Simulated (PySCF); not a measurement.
# cyclo-(Me2SnSe)2: computed shieldings and shifts

cyclo-(Me2SnSe)2, C4H12Se2Sn2, point group C1.

Cartesian coordinates in Å; atom numbers follow the order of the lines, from 1:
```xyz
20

Sn    0.0334    1.6167   -0.4967
C    -1.4127    3.0690    0.1423
C     1.5207    2.4197   -1.8217
Se   -1.1075   -0.4410   -1.5105
Sn   -0.0428   -1.6157    0.5040
C    -1.5321   -2.4082    1.8332
C     1.3952   -3.0777   -0.1324
Se    1.0997    0.4419    1.5170
H    -2.0765    2.6064    0.8844
H    -2.0053    3.4059   -0.7204
H    -0.9007    3.9310    0.5937
H     2.1234    1.5947   -2.2234
H     1.0312    2.9539   -2.6487
H     2.1700    3.1143   -1.2699
H    -1.0415   -2.9210    2.6731
H    -2.1715   -3.1204    1.2924
H    -2.1449   -1.5817    2.2159
H     0.9101   -3.8046   -0.7995
H     1.8112   -3.6009    0.7405
H     2.2029   -2.5680   -0.6740
```

GIAO calculations in PySCF on the PBE0-D3(BJ)/def2-SVP structure: isolated species, scalar relativity only through the core potential, equivalent atoms averaged; basis pcSseg-1 (def2-TZVP on Sn).

Q: Give the isotropic shieldings (ppm) with KT2, PBE0.

A: 
| atoms | environment | KT2 | PBE0 |
| --- | --- | --- | --- |
| Se4/Se8 | selenium bonded to 2 Sn | 1885 | 1997 |
| C2/C3/C6/C7 | carbon bonded to Sn, 3 H | 170.8 | 174.9 |
| H9/H10/H11/H12/H13/H14/H15/H16/H17/H18/H19/H20 | hydrogen on a carbon bonded to Sn | 30.27 | 30.45 |
| HOMO–LUMO gap (eV) | – | 3.61 | 5.55 |

Q: And the chemical shifts, against references computed in the same way?

A: 
```json
{"atoms": "Se4/Se8", "nucleus, reference": "$^{77}$Se, Me2Se", "KT2": "-164", "PBE0": "-227"}
{"atoms": "C2/C3/C6/C7", "nucleus, reference": "$^{13}$C, TMS", "KT2": "12.4", "PBE0": "9.5"}
{"atoms": "H9/H10/H11/H12/H13/H14/H15/H16/H17/H18/H19/H20", "nucleus, reference": "$^{1}$H, TMS", "KT2": "0.91", "PBE0": "0.82"}
```

Q: Which part of the shielding of Se4/Se8 depends on the functional?

A: Diamagnetic: KT2 3010, PBE0 3004 ppm; paramagnetic: KT2 -1124, PBE0 -1008 ppm. The diamagnetic part, set mainly by inner electrons, hardly moves; the paramagnetic part goes with low-lying magnetically allowed excitations and carries the spread.

Sn is described by an effective core potential, so it has no shielding of its own here; spin–orbit effects on the atoms bonded to it, which can be large, are absent, and the values of these neighbours are rough. Relativistic effects, spin–orbit coupling among them, are left out; they matter for Se and for the light atoms bonded to it.

Wall times with 20 atoms in the input: PBE0/pcSseg-1 Sn:def2-TZVP NMR shielding, 6.5 min; KT2/pcSseg-1 Sn:def2-TZVP NMR shielding, 7.9 min. They ran on one thread of Intel Xeon at 2.5 GHz. This isn't a like-for-like benchmark. The hosts were shared with other jobs, which can slow a run.
